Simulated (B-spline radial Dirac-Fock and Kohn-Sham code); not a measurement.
# Cf⁶⁺: K-LL lines in intermediate coupling

System: Cf⁶⁺, 1s2 2s2 2p6 3s2 3p6 3d10 4s2 4p6 4d10 4f14 5s2 5p6 5d10 5f6 6s2 6p6.

Level of theory: Dirac-Fock energy differences between relaxed states, corrected for Breit and QED terms; a radial B-spline solver. The two-hole levels come from diagonalising the Coulomb interaction among the jj configurations; intensities are independent-particle Coulomb rates. Kinetic energies are from the vacuum level. Correlation and solid-state effects are left out. Open outer shells are spectators and are not coupled to the holes. The rates lack the Breit term, which in heavy atoms raises K-L1L1 and K-L1L2. Labels follow the leading weight; the literature often keeps the label of the LS limit.

| kinetic energy (eV) | J | leading jj holes (weight) | leading LS term (weight) | intensity (%) |
| --- | --- | --- | --- | --- |
| 82425.4 | 0 | L1L1 (1.00) | ¹S0 (1.00) | 17.4 |
| 83336.8 | 1 | L1L2 (1.00) | ³P1 (0.65) | 25.5 |
| 83395.5 | 0 | L1L2 (1.00) | ³P0 (1.00) | 5.0 |
| 84133.8 | 0 | L2L2 (1.00) | ³P0 (0.66) | 2.3 |
| 88529.7 | 1 | L1L3 (1.00) | ¹P1 (0.65) | 9.9 |
| 88649.4 | 2 | L1L3 (1.00) | ³P2 (1.00) | 3.2 |
| 89433.9 | 2 | L2L3 (1.00) | ¹D2 (0.67) | 28.4 |
| 89467.9 | 1 | L2L3 (1.00) | ³P1 (1.00) | 0.2 |
| 94622.9 | 0 | L3L3 (1.00) | ¹S0 (0.66) | 0.7 |
| 94693.8 | 2 | L3L3 (1.00) | ³P2 (0.67) | 7.5 |

The strongest line, by its leading LS label ¹D2, lies at 89433.9 eV. The mean weight of the leading component is 1.00 in jj and 0.80 in LS coupling, so jj labels describe these levels better.

Run: 92 s of CPU time on 1 thread of Neoverse-N1 (shared host), peak memory 0.63 GiB.

Values without a named source are computed, but for edge energies of neutral atoms, which are taken from tables.
